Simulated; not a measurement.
Reactions of zirconium tetrachloride, Cl$_{4}$Zr.

Program: an electronic-structure code. Geometries: PBE0-D4/def2-TZVP. ΔE: electronic, gas phase. CCSD(T)/CBS adds triple-zeta CCSD(T) − MP2 to the extrapolated MP2 energy (def2 sets, frozen cores). This one scheme is used for every species. def2 core potentials past Kr. For Br, Ge, I, In, Zr outer-core shells are correlated without core-valence functions, which leaves a few kJ/mol of doubt a bond. Scalar relativity is left out up to krypton. Each species was taken in one conformer, which may not be the lowest.

```
                                                                                                          reaction  MP2/CBS(def2) (kcal/mol)  CCSD(T)/CBS(def2) (kcal/mol)
                                        zirconium tetrachloride + `CC(C)N` → `CC(C)[NH][Zr]([Cl])([Cl])[Cl]` + HCl                      16.2                          16.3
            zirconium tetrachloride + `[CH3][GeH]([NH2])[F]` → `[F][Zr]([Cl])([Cl])[Cl]` + `[CH3][GeH]([NH2])[Cl]`                      -4.8                          -5.5
            zirconium tetrachloride + `C[NH][Al]([CH3])[Cl]` → `C[NH][Zr]([Cl])([Cl])[Cl]` + `[CH3][Al]([Cl])[Cl]`                       0.7                           0.9
                      zirconium tetrachloride + `C=C[Si](N)(N)Br` → `[Cl][Zr]([Cl])([Cl])[Br]` + `C=C[Si](N)(N)Cl`                      -1.6                          -1.4
        zirconium tetrachloride + `[F][In]([SH])[O][SiH3]` → `[F][Zr]([Cl])([Cl])[Cl]` + `[SiH3][O][In]([SH])[Cl]`                     -16.5                         -17.4
                                           zirconium tetrachloride + acetylene → `C#[C][Zr]([Cl])([Cl])[Cl]` + HCl                      32.2                          31.6
                        zirconium tetrachloride + `[SiH3][SiH2]Br` → `[Cl][Zr]([Cl])([Cl])[Br]` + `[SiH3][SiH2]Cl`                      -0.7                          -0.3
                            zirconium tetrachloride + `NC[SiH](Cl)I` → `[Cl][Zr]([Cl])([Cl])[I]` + `NC[SiH](Cl)Cl`                      -2.8                          -1.8
                              zirconium tetrachloride + `C/C(Cl)=C\O` → `[CH3][Zr]([Cl])([Cl])[Cl]` + `OC=C(Cl)Cl`                      55.2                          54.4
zirconium tetrachloride + `CC(C)[NH][Zr]([F])([F])[F]` → `CC(C)[NH][Zr]([Cl])([Cl])[Cl]` + `[F][Zr]([F])([F])[Cl]`                      -3.2                          -3.0
```

Largest T1 diagnostic: 0.017, for `[F][Zr]([F])([F])[Cl]`.

Wall times of runs on species here (2 to 16 atoms): PBE0-D4/def2-TZVP relaxation (27 runs), 0.65 s to 1.7 min each on 2 to 4 threads, plus one NVIDIA H100 GPU for 6 of the runs; PBE0-D4/def2-TZVP vibrational analysis (22 runs), 1.5 s to 4.4 min each on 2 to 4 threads, plus one NVIDIA H100 GPU for 2 of the runs. They ran on various AMD EPYC, Arm Neoverse and Intel Xeon processors (where recorded). Some hosts and some GPUs were shared with other jobs. The program was a development build.
